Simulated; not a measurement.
All-electron atom: Ce2+ in [Xe] 4f1 6p1 (not the ground configuration).

Method: scalar-relativistic Kohn-Sham, exchange-only PBE, spin-unpolarised, spherical densities, finite nucleus; Fermi nuclear charge, rms radius 4.8771 fm; computed with a radial shooting solver on a logarithmic mesh with Libxc functionals.

Energy parts (hartree):
| part | energy |
|---|---|
| total | -8856.1371 |
| kinetic | 9388.8432 |
| electron-nucleus | -21423.8549 |
| Hartree | 3384.4784 |
| exchange | -205.6039 |

Orbitals (lengths in bohr, moments of r in powers of bohr; r(max) is where P^2 peaks):
[
 {"orbital": "1s", "occ.": "2", "eigenvalue (hartree)": "-1480.380", "<r^2>": "0.0008209", "<r^4>": "1.776e-06", "r(max)": "0.01574"},
 {"orbital": "2s", "occ.": "2", "eigenvalue (hartree)": "-237.5090", "<r^2>": "0.01306", "<r^4>": "0.0002930", "r(max)": "0.08907"},
 {"orbital": "2p", "occ.": "6", "eigenvalue (hartree)": "-212.7890", "<r^2>": "0.01041", "<r^4>": "0.0002145", "r(max)": "0.07167"},
 {"orbital": "3s", "occ.": "2", "eigenvalue (hartree)": "-51.57383", "<r^2>": "0.08872", "<r^4>": "0.01191", "r(max)": "0.2547"},
 {"orbital": "3p", "occ.": "6", "eigenvalue (hartree)": "-43.71151", "<r^2>": "0.08875", "<r^4>": "0.01245", "r(max)": "0.2493"},
 {"orbital": "3d", "occ.": "10", "eigenvalue (hartree)": "-32.53934", "<r^2>": "0.07581", "<r^4>": "0.01034", "r(max)": "0.2052"},
 {"orbital": "4s", "occ.": "2", "eigenvalue (hartree)": "-10.87583", "<r^2>": "0.4582", "<r^4>": "0.3052", "r(max)": "0.5930"},
 {"orbital": "4p", "occ.": "6", "eigenvalue (hartree)": "-8.30924", "<r^2>": "0.5177", "<r^4>": "0.4007", "r(max)": "0.6190"},
 {"orbital": "4d", "occ.": "10", "eigenvalue (hartree)": "-4.61522", "<r^2>": "0.6425", "<r^4>": "0.6716", "r(max)": "0.6521"},
 {"orbital": "4f", "occ.": "1", "eigenvalue (hartree)": "-0.74999", "<r^2>": "1.501", "<r^4>": "5.830", "r(max)": "0.7075"},
 {"orbital": "5s", "occ.": "2", "eigenvalue (hartree)": "-2.04174", "<r^2>": "2.549", "<r^4>": "9.481", "r(max)": "1.369"},
 {"orbital": "5p", "occ.": "6", "eigenvalue (hartree)": "-1.39433", "<r^2>": "3.388", "<r^4>": "17.30", "r(max)": "1.537"},
 {"orbital": "6p", "occ.": "1", "eigenvalue (hartree)": "-0.40708", "<r^2>": "21.01", "<r^4>": "631.8", "r(max)": "3.952"}
]

The highest occupied level is 6p at -11.077 eV. Summed over all electrons, <r^2> = 59.94 bohr^2, which gives a Langevin (diamagnetic) susceptibility term of -47.5 x 10^-6 cm^3/mol.

Timing: the run behind this took 0.13 s (wall time) on one thread (processor not recorded).
